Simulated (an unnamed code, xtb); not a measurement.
One start, two levels: H8O3Si3 (intended: SMILES O[SiH](O)[Si@H](O)[SiH3]), bond Si2-Si4 stretched by 0.5 A.

```xyz
14

O      2.0415    -0.6078     1.6696
Si     0.7953    -1.4064     0.8004
O     -0.0218    -2.4994     1.8412
Si    -0.9772     0.4398    -0.1602
O     -2.2215    -0.3570    -1.0325
Si     0.1014     1.8441    -1.5184
H      2.5210    -0.0749     0.9863
H      1.3796    -2.1483    -0.3268
H     -0.3744    -1.9333     2.5732
H     -1.5610     1.1908     0.9612
H     -2.6992    -0.8943    -0.3515
H      1.1704     2.5193    -0.7677
H      0.6887     1.0855    -2.6326
H     -0.8430     2.8419    -2.0419
```
Charge 0, spin multiplicity 1.

With GFN2-xTB as run in xtb the first stationary point (very flat minimum (lowest mode 10 cm⁻¹; its symmetry is not resolved)) lies 29.1 kcal/mol below the start; the intended bonds are there; point group C1.

Question: What does B3LYP (VWN5)/def2-TZVP, restricted (unnamed code) give from the same start?

Answer: The same connectivity: the first stationary point (minimum) lies 19.7 kcal/mol below the start; the intended bonds are there; point group C1.
Bond lengths (Å): O1–Si2 1.656, O1–H7 0.960, Si2–O3 1.650, Si2–Si4 2.373, Si2–H8 1.482, O3–H9 0.962, Si4–O5 1.668, Si4–Si6 2.354, Si4–H10 1.496, O5–H11 0.961, Si6–H12 1.489, Si6–H13 1.484, Si6–H14 1.483; angles (°): Si2–O1–H7 119.9, O1–Si2–O3 107.4, O1–Si2–Si4 110.4, O1–Si2–H8 111.7, O3–Si2–Si4 111.4, O3–Si2–H8 103.7, Si4–Si2–H8 112.0, Si2–O3–H9 117.8, Si2–Si4–O5 112.0, Si2–Si4–Si6 113.0, Si2–Si4–H10 106.9, O5–Si4–Si6 106.6, O5–Si4–H10 110.8, Si6–Si4–H10 107.5 (the first ones only).  Bonds are judged by distance (1.2 times the sum of covalent radii, 1.32 for bridging hydrogen, 1.5 where pieces are held stiffly; atoms across a flat four-ring of two O, N, S or halogen bridges, and doubly bridged s-block atoms, are not joined).
